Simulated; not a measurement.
Reactions of CH8InNSi, SMILES `C[N]([SiH3])[InH2]`.

Isolated molecules relaxed with PBE0-D4/def2-TZVP; ΔE leaves out vibrations. CBS: MP2 limit from def2 TZ/QZ plus the TZ coupled-cluster correction, frozen cores. This one scheme is used for every species, atoms too. For atomizations the MP2-based limit and the directly extrapolated one differ by several kJ/mol either way, and by 10 to 25 for some Ge, Se and Sn compounds, so smaller differences from it don't rank the levels. Functionals use def2-TZVPP. B3LYP here is the variant with VWN-RPA as its local correlation; programs differ in this. Open shells (•) are unrestricted, without spin–orbit coupling. Spin–orbit coupling would lower the free atoms: a little for C, Si; strongly for In. Elements past krypton have def2 core potentials. Bonds to As, In, Zn are less sure, by a few kJ/mol each and by 10 to 20 or more in all where they break to atoms, as the def2 sets lack core-valence functions. Scalar relativity is left out up to krypton. One conformer a species, not always the lowest.

```csv
reaction,PBE0-D4 (kcal/mol),B3LYP-D4 (kcal/mol),B2PLYP (kcal/mol),CCSD(T)/CBS(def2) (kcal/mol)
`C[N]([SiH3])[InH2]` + `NCF` → `N[CH](F)[InH2]` + `CN[SiH3]`,16.5,16.8,17.8,19.7
`C[N]([SiH3])[InH2]` + `C=CC=N` → `C=C/C=[N]\[InH2]` + `CN[SiH3]`,2.1,1.5,1.7,4.3
`C[N]([SiH3])[InH2]` → C• + 8 H• + In• + N• + Si•,864.8,871.8,859.9,876.2
`C[N]([SiH3])[InH2]` + CH₃NH₂ → `C[NH][InH2]` + `CN[SiH3]`,2.5,2.3,2.1,3.8
`C[N]([SiH3])[InH2]` + CH₃OH → `C[O][InH2]` + `CN[SiH3]`,-1.0,-2.1,-2.2,0.2
`C[N]([SiH3])[InH2]` + `C[SiH](O)O` → `C[SiH](O)O[SiH3]` + `C[NH][InH2]`,-10.3,-12.0,-12.1,-10.3
`C[N]([SiH3])[InH2]` + `[NH2][Zn][OH]` → `[NH2][Zn][O][SiH3]` + `C[NH][InH2]`,-11.8,-12.7,-13.7,-11.8
`C[N]([SiH3])[InH2]` + `[AsH3]` → `[AsH2][InH2]` + `CN[SiH3]`,-12.4,-10.7,-10.5,-8.6
`C[N]([SiH3])[InH2]` + `C=C(S)Cl` → `C=C(Cl)S[SiH3]` + `C[NH][InH2]`,-1.3,0.0,0.5,1.0
`C[N]([SiH3])[InH2]` + `C=C(O)C=N` → `N=CC(O)=C[SiH3]` + `C[NH][InH2]`,18.3,18.8,18.9,19.8
```

Largest T1 diagnostic: 0.017, for `C=C/C=[N]\[InH2]`.

Wall-clock times of runs on species here (4 to 13 atoms): PBE0-D4/def2-TZVPP single point (20 runs), 0.35 to 5.5 s each; B3LYP-D4/def2-TZVPP single point (20 runs), 0.45 to 8 s each; PBE0-D4/def2-TZVP relaxation (20 runs), 1.4 s to 2.1 min each; CCSD(T)/def2-TZVPP single point (18 runs), 0.95 s to 8.9 min each; PBE0-D4/def2-TZVP vibrational analysis (19 runs), 4.7 s to 4.1 min each. They ran on 2 to 4 threads of Arm Neoverse V1 or Arm Neoverse V2 (where recorded). Some hosts were shared, and the program was a development build.
